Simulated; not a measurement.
`F[BH][GaH][F]` + CH₃SH → `[F][GaH][CH2]S` + `BF` at 600 K and 1 bar (formal exchange of groups at a Ga–B bond).

Gas-phase electronic energies from the program, PBE0-D4/def2-TZVP geometries. CCSD(T)/CBS is the MP2 limit (def2-TZVPP, def2-QZVPP) plus CCSD(T) − MP2 in def2-TZVPP, frozen cores. This one scheme is used for every species. For Ga outer-core shells are correlated without core-valence functions, which leaves a few kJ/mol of doubt a bond. Scalar relativity is left out up to krypton. One conformer a species, not always the lowest. Close contacts that the SMILES don't draw, and that count in the energies: S···Ga 2.77 Å in `[F][GaH][CH2]S`.

| species | CCSD(T)/CBS energy (Eh) | H − E (kJ/mol) | S (J/(mol·K)) |
| --- | --- | --- | --- |
| `F[BH][GaH][F]` | -2149.58538 | 108.0 | 394.8 |
| CH₃SH | -438.22835 | 152.3 | 296.8 |
| `[F][GaH][CH2]S` | -2462.00217 | 172.6 | 421.6 |
| `BF` | -125.82039 | 83.0 | 253.5 |

H − E and S are ideal-gas, rigid-rotor, harmonic terms from PBE0-D4/def2-TZVP, for one conformer and one mirror image of each species. 1 Eh = 2625.50 kJ/mol, R = 8.31446 J/(mol·K).

Task: By hand: ΔE, ΔH, ΔS and ΔG.

Result: ΔE = (-2462.00217) + (-125.82039) − (-2149.58538) − (-438.22835) = -0.00883 Eh = -23.2 kJ/mol. Δ(H − E) = 172.6 + 83.0 − 108.0 − 152.3 = -4.7, so ΔH = -27.9 kJ/mol. ΔS = 421.6 + 253.5 − 394.8 − 296.8 = -16.5 J/(mol·K). ΔG = -27.9 − 600 × (-16.5)/1000 = -18.0 kJ/mol.

Task: By hand: the equilibrium constant, and the temperature at which ΔG would vanish if ΔH and ΔS stayed fixed.

Result: log₁₀ K = −ΔG/(RT ln 10) = 1.6. ΔG = 0 at ΔH/ΔS = 1691 K, though so small a ΔS makes that figure unsure.

TΔS isn't small against ΔH here. A doubt of 5 kJ/mol in ΔE shifts log₁₀ K by 0.4 here. Other conformers and mirror images would add mixing entropy, several J/(mol·K) or more a flexible species. Modes under 60 cm⁻¹, often nearly free rotors, make the harmonic entropy too high. These are equilibria of isolated gas molecules and say nothing of rates. Largest T1 diagnostic: 0.015 (customary marks: 0.02 for closed shells, 0.045 for open ones).

Wall times of runs on species here (4 to 8 atoms): PBE0-D4/def2-TZVPP single point (4 runs), 0.3 to 2.9 s each; CCSD(T)/def2-QZVPP single point (2 runs), 4.8 to 14 s each; MP2/def2-QZVPP single point (2 runs), 17 to 18 s each; PBE0-D4/def2-TZVP relaxation (4 runs), 1.9 to 67 s each; CCSD(T)/def2-TZVPP single point (4 runs), 0.8 to 84 s each; PBE0-D4/def2-TZVP vibrational analysis (4 runs), 2.1 to 93 s each. They ran on 2 to 4 threads of Arm Neoverse V1 or Intel Xeon 6975P-C (where recorded). Some hosts were shared, so the times are rough. The program was a development build.
